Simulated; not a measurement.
A set of 12 reactions (group exchange), with CCSD(T)/CBS values in kJ/mol:

| reaction | ΔE |
| --- | --- |
| `[SiH3][S][GeH3]` + `N=CCCl` → `N=C([SiH3])CCl` + `[SH][GeH3]` | 76.1 |
| `N=C[S][SnH3]` + `CB(C)F` → `C[B](F)[SnH3]` + `CSC=N` | 118.0 |
| `CC1=C[CH]1[SnH3]` + `F[Si](F)(F)F` → `F[Si](F)(F)[SnH3]` + `CC1=CC1F` | 160.8 |
| `FCN[SiH2]F` + SiH₄ → `FCN[SiH2][SiH3]` + H–F | 154.2 |
| `CO[Si](O)(Cl)Cl` + `C[SiH2]O` → `O[SiH2]C[Si](O)(Cl)Cl` + CH₃OH | 83.5 |
| `C=[CH][GeH2][OH]` + `CF` → `C=[CH][GeH2][CH2]F` + H₂O | 51.3 |
| `B[S][Al]([F])[F]` + `C#CBO` → `BC#CBO` + `[F][Al]([F])[SH]` | 39.4 |
| `CO[SiH2]F` + `[OH][GeH]([OH])[Cl]` → `[CH3][Ge]([OH])([OH])[Cl]` + `O[SiH2]F` | -109.1 |
| `FC([SiH3])CCl` + `CC=N` → `N=CC[SiH3]` + `FCCCl` | -20.7 |
| `F[SiH2][AlH][GeH3]` + `COC=O` → `[CH3][AlH][SiH2]F` + `O=C[O][GeH3]` | -86.1 |
| `C[SiH]1[SiH2][Se]1` + `CF` → `FC[SiH]1[SiH2][Se]1` + CH₄ | 17.0 |
| `CO[SiH](O)[SiH2]O` + CH₄ → `C[SiH](O)[SiH2]O` + CH₃OH | 107.1 |

Program: an electronic-structure code. Geometries: PBE0-D4/def2-TZVP. ΔE: electronic, gas phase. CBS: MP2 limit from def2 TZ/QZ plus the TZ coupled-cluster correction, frozen cores. This one scheme is used for every species. Functionals use def2-TZVPP. B3LYP here is the variant with VWN-RPA as its local correlation; programs differ in this. def2 core potentials past Kr. For Ge, Se, Sn outer-core shells are correlated without core-valence functions, which leaves a few kJ/mol of doubt a bond. Scalar relativity is left out up to krypton. One conformer a species, not always the lowest. Close contacts that the SMILES don't draw, and that count in the energies: H···Al 1.92 Å in `B[S][Al]([F])[F]`.

**Question.** Give the mean, mean absolute and largest difference (level minus CCSD(T)/CBS, kJ/mol) for: PBE-D4, PBE0-D4, B3LYP-D4, ωB97X-V, PBE, r2SCAN, PBE0, HF/def2-TZVPP, CCSD/def2-TZVPP, CCSD(T)/def2-TZVPP, MP2/def2-QZVPP, SCS-MP2/def2-QZVPP, MP2/CBS(def2), CCSD/CBS(def2). (Estimate.)

**Answer.** Computed: 
```
             level  mean  mean absolute  largest
            PBE-D4  -7.1           11.3    -40.7
           PBE0-D4  -4.6            7.6    -29.9
          B3LYP-D4  -1.9            7.0    -23.8
           ωB97X-V  -1.8            5.4    -27.1
               PBE  -6.3           10.8    -43.2
            r2SCAN  -0.9            4.4    -19.9
              PBE0  -3.9            7.4    -32.1
     HF/def2-TZVPP   6.7           15.5    -37.9
   CCSD/def2-TZVPP   0.9            3.1     -7.3
CCSD(T)/def2-TZVPP   0.2            1.7      3.9
    MP2/def2-QZVPP   1.5            5.1     15.5
SCS-MP2/def2-QZVPP   2.8            5.4     13.5
     MP2/CBS(def2)   1.2            4.9     13.8
    CCSD/CBS(def2)   0.7            1.8     -5.4
```

The largest T1 diagnostic in the set is 0.016, for `BC#CBO` (customary mark 0.02).

CCSD(T)/CBS is a level of theory with its own doubt, and the functionals carry their triple-zeta basis error, so these figures describe this set and don't rank the functionals.

Wall times of runs on species here (2 to 14 atoms): PBE-D4/def2-TZVPP single point (45 runs), 0.2 to 4.2 s each on 2 to 4 threads, plus one NVIDIA H100 GPU for 4 of the runs; B3LYP-D4/def2-TZVPP single point (45 runs), 0.25 to 7.5 s each on 2 to 4 threads, plus one NVIDIA H100 GPU for 4 of the runs; wB97X-V/def2-TZVPP single point (45 runs), 0.4 to 12 s each on 2 to 4 threads, plus one NVIDIA H100 GPU for 4 of the runs; MP2/def2-QZVPP single point (36 runs), 2.8 to 37 s each on 2 to 4 threads, plus one NVIDIA H100 GPU for 4 of the runs; PBE0-D4/def2-TZVP relaxation (45 runs), 0.76 to 92 s each on 2 to 4 threads, plus one NVIDIA H100 GPU for 4 of the runs; PBE0-D4/def2-TZVP vibrational analysis (28 runs), 0.8 s to 3.1 min each on 2 to 4 threads. They ran on various AMD EPYC, Arm Neoverse and Intel Xeon processors (where recorded). Some hosts and some GPUs were shared, and the program was a development build.
